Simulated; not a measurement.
Reactions of C3H6BFO, SMILES `BC(=O)C(C)F`.

Isolated molecules relaxed with PBE0-D4/def2-TZVP; ΔE leaves out vibrations. CBS: MP2 limit from def2 TZ/QZ plus the TZ coupled-cluster correction, frozen cores. This one scheme is used for every species, atoms too. For atomizations the MP2-based limit and the directly extrapolated one differ by several kJ/mol either way, and by 10 to 25 for some Ge, Se and Sn compounds, so smaller differences from it don't rank the levels. Open shells (•) are unrestricted, without spin–orbit coupling. Spin–orbit coupling would lower the free atoms: a little for B, C, F, O. Each species was taken in one conformer, which may not be the lowest. Close contacts that the SMILES don't draw, and that count in the energies: O···B 1.75 Å in `BC(=O)C(C)F`; O···B 1.68 Å in `BC(N)=O`; O···B 1.75 Å in `BC(C)=O`.

```json
{"reaction": "`BC(=O)C(C)F` + `FCC(F)F` → `CC(F)C(F)(F)CF` + `BC=O`", "CCSD(T)/CBS(def2) (kJ/mol)": "?"}
{"reaction": "`BC(=O)C(C)F` + H₂O → `BC(=O)O` + `CCF`", "CCSD(T)/CBS(def2) (kJ/mol)": "-47"}
{"reaction": "`BC(=O)C(C)F` + NH₃ → `BC(N)=O` + `CCF`", "CCSD(T)/CBS(def2) (kJ/mol)": "?"}
{"reaction": "`BC(=O)C(C)F` + `CCO` → `CCOC(C)F` + `BC=O`", "CCSD(T)/CBS(def2) (kJ/mol)": "13"}
{"reaction": "`BC(=O)C(C)F` → `BC(C)=O` + `[CH]F`", "CCSD(T)/CBS(def2) (kJ/mol)": "366"}
{"reaction": "`BC(=O)C(C)F` → B• + 3 C• + F• + 6 H• + O•", "CCSD(T)/CBS(def2) (kJ/mol)": "4789"}
```

(1) Fill in the missing values. (Best estimate.)

Largest T1 diagnostic: 0.021, for `BC=O`.

## Answers

(1) Computed: `BC(=O)C(C)F` + `FCC(F)F` → `CC(F)C(F)(F)CF` + `BC=O`: +4.3 kJ/mol; `BC(=O)C(C)F` + NH₃ → `BC(N)=O` + `CCF`: -63.1 kJ/mol.

Wall-clock times of runs on species here (3 to 15 atoms): PBE0-D4/def2-TZVP relaxation (13 runs), 0.8 to 42 s each on 2 to 4 threads, plus one NVIDIA H100 GPU for one of the runs; PBE0-D4/def2-TZVP vibrational analysis (12 runs), 0.8 s to 5.6 min each on 2 to 4 threads. They ran on various AMD EPYC and Arm Neoverse processors (where recorded). Some hosts and some GPUs were shared with other jobs. The program was a development build.
